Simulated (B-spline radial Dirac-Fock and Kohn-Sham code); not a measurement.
Magnetic form factor of the 4d shell of At⁴⁰⁺

System: astatine as At⁴⁰⁺, configuration [Kr] 4d9.

Input of the calculation (task.json; shells as n, l, electrons):

```json
{"items": [{
  "Z": 85,
  "q": 40,
  "cfg": [[1, 0, 2], [2, 0, 2], [2, 1, 6], [3, 0, 2], [3, 1, 6], [3, 2, 10], [4, 0, 2], [4, 1, 6], [4, 2, 9]],
  "A": 210,
  "rrms": 5.5391,
  "do": ["scatter"],
  "s": [0.0, 0.03, 0.04, 0.05, 0.06, 0.08, 0.09, 0.12, 0.14, 0.18, 0.22, 0.27, 0.34, 0.42, 0.51, 0.63, 0.78, 0.97, 1.2, 1.48, 1.83, 2.26, 2.79],
  "pz": [0, 0.1, 0.2, 0.3, 0.4, 0.5, 0.6, 0.8, 1.0, 1.2, 1.4, 1.6, 1.8, 2.0, 2.5, 3.0, 4.0, 5.0, 7.0, 10.0, 15.0, 20.0, 30.0, 40.0, 60.0, 100.0],
  "hv_scatter": [1000, 2000, 5000, 8047.8, 17479.3, 50000, 100000, 200000]
}]}
```

Command: `python xray_run.py task.json out`

The computed values come from a radial B-spline solver: Dirac-Fock densities. ⟨j_K⟩ is the integral of the 4d radial density with the spherical Bessel function j_K(4πsr), s = sin θ/λ.

```
s (Å⁻¹)    ⟨j0⟩    ⟨j2⟩    ⟨j4⟩
      0  1.0000  0.0000  0.0000
   0.03  0.9990  0.0004  0.0000
   0.04  0.9983  0.0007  0.0000
   0.05  0.9973  0.0011  0.0000
   0.06  0.9961  0.0015  0.0000
   0.08  0.9931  0.0027  0.0000
   0.09  0.9913  0.0035  0.0000
   0.12  0.9846  0.0061  0.0000
   0.14  0.9791  0.0083  0.0000
   0.18  0.9657  0.0136  0.0001
   0.22  0.9491  0.0202  0.0001
   0.27  0.9242  0.0299  0.0003
   0.34  0.8822  0.0460  0.0008
   0.42  0.8253  0.0674  0.0018
   0.51  0.7521  0.0939  0.0038
   0.63  0.6445  0.1307  0.0082
   0.78  0.5040  0.1738  0.0170
   0.97  0.3349  0.2152  0.0339
    1.2  0.1686  0.2359  0.0608
   1.48  0.0424  0.2171  0.0949
```

Radial moments of the shell: ⟨r²⟩ = 0.1460, ⟨r⁴⟩ = 0.03130, ⟨r⁶⟩ = 0.008897 in powers of bohr.
